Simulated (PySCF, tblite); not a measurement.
Isomers of C6H10N (doublet state), one GFN2-xTB conformer each. Single-point energies are computed at B3LYP/pcH-1 (PySCF, gas phase, no added dispersion term), electronic only. GFN2-xTB treats the open shell by occupation alone, and not every SCF solution was tested for stability.

```csv
SMILES,GFN2-xTB relative energy (kJ/mol)
CC#C[C@@H](C)C[NH],86.5
CC1=C[C@H](C[NH])C1,56.5
C=CC(=C)C[N]C,49.2
C#C[C@@H](CC)[N]C,77.8
C=C1C[C](N)[C@@H]1C,0.0
```

Conformers: `[CH3:1][C:2]#[C:3][C@@H:4]([CH3:5])[CH2:6][NH:7]` (doublet state) with C3–C4–C6–N7 55°, C4–C6–N7–H -32°; `[CH3:1][C:2]1=[CH:3][C@H:4]([CH2:5][NH:6])[CH2:7]1` (doublet state) with C3–C4–C5–N6 -166°, C4–C5–N6–H -32°; `[CH2:1]=[CH:2][C:3](=[CH2:4])[CH2:5][N:6][CH3:7]` (doublet state) with C1–C2–C3–C4 -166°, C2–C3–C5–N6 -59°, C3–C5–N6–C7 -65°; `[CH:1]#[C:2][C@@H:3]([CH2:4][CH3:5])[N:6][CH3:7]` (doublet state) with C2–C3–C4–C5 62°, C2–C3–N6–C7 3°; `[CH2:1]=[C:2]1[CH2:3][C:4]([NH2:5])[C@@H:6]1[CH3:7]` (doublet state) with C3–C4–N5–H 178° and -52°.

Problem. What does B3LYP/pcH-1 give for the same structures?

Solution. 
| SMILES | B3LYP/pcH-1 E (Eh) | B3LYP/pcH-1 (kJ/mol) | GFN2-xTB (kJ/mol) | point group |
| --- | --- | --- | --- | --- |
| C=C1C[C](N)[C@@H]1C | -289.33405 | 0.0 | 0.0 | C1 |
| C=CC(=C)C[N]C | -289.32591 | 21.4 | 49.2 | C1 |
| CC1=C[C@H](C[NH])C1 | -289.31346 | 54.1 | 56.5 | C1 |
| CC#C[C@@H](C)C[NH] | -289.31260 | 56.3 | 86.5 | C1 |
| C#C[C@@H](CC)[N]C | -289.30027 | 88.7 | 77.8 | C1 |

Both levels put the same isomer lowest; measured from each level's own lowest isomer, the values differ by up to 30.2 kJ/mol (CC#C[C@@H](C)C[NH]: 86.5 against 56.3). As drawn, the lowest has a four-membered ring and an N–H bond, which the highest lacks. Neighbours under 21 kJ/mol apart (CC1=C[C@H](C[NH])C1 and CC#C[C@@H](C)C[NH]) can change places with a better method, another conformer or zero-point energy.

Problem. What happens when harmonic zero-point energies from GFN2-xTB frequencies are added?

Solution. 
```
             SMILES  ZPE (kJ/mol)  electronic (kJ/mol)  with ZPE (kJ/mol)
C=C1C[C](N)[C@@H]1C         376.2                  0.0                0.0
      C=CC(=C)C[N]C         368.2                 21.4               13.3
CC1=C[C@H](C[NH])C1         372.6                 54.1               50.4
 CC#C[C@@H](C)C[NH]         368.6                 56.3               48.7
  C#C[C@@H](CC)[N]C         368.8                 88.7               81.3
```

The zero-point energies span 8.0 kJ/mol. The lowest isomer stays, but the order above it changes.

Problem. As an exercise, what shares would exp(−E/RT) give at 1000 K from these electronic energies alone (no entropy, no degeneracies)?

Solution. RT = 8.314 kJ/mol: C=C1C[C](N)[C@@H]1C 92.7 %, C=CC(=C)C[N]C 7.1 %, CC1=C[C@H](C[NH])C1 0.1 %, CC#C[C@@H](C)C[NH] 0.1 %, C#C[C@@H](CC)[N]C under 0.1 %.

Wall times with 17 atoms in the input: PySCF (5 runs), 45 s to 2.4 min each. They ran on one thread of various Arm Neoverse and Intel Xeon processors. Each time covers all that its run computed. The hosts were shared with other jobs, which can slow a run.
